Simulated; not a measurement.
The numbers below are computed, except where a source is named.
Q: Coulomb parameter of the 5f shell of neutral curium in the model configuration [Rn] 5f7 6d1 7s2, as a second difference U = [E(n + 0.25) + E(n - 0.25) - 2 E(n)] / (0.25)^2 with all orbitals relaxed. "Bare": the charge of the atom changes with n. "Screened": the 6d shell takes up the change at fixed total charge, which measures U(5f,5f) + U(6d,6d) - 2 U(5f,6d). Code: a radial shooting solver on a logarithmic mesh with Libxc functionals. Model: Dirac Kohn-Sham, LDA (Slater exchange, Perdew-Wang correlation), spin-unpolarised, spherical densities, finite nucleus; open shells are shared between the two j in proportion to 2j + 1; Fermi nuclear charge, rms radius 5.8153 fm. Estimate both.

A: U(bare) = 10.365 eV, U(screened by 6d) = 2.797 eV, against the Slater integral F0(5f,5f) = 19.891 eV with frozen orbitals. The step up makes a negative ion, whose loosely bound charge lowers the bare value.

Cost: 5 timed runs behind this took 0.16 s of wall time each, on one thread (processor not recorded).
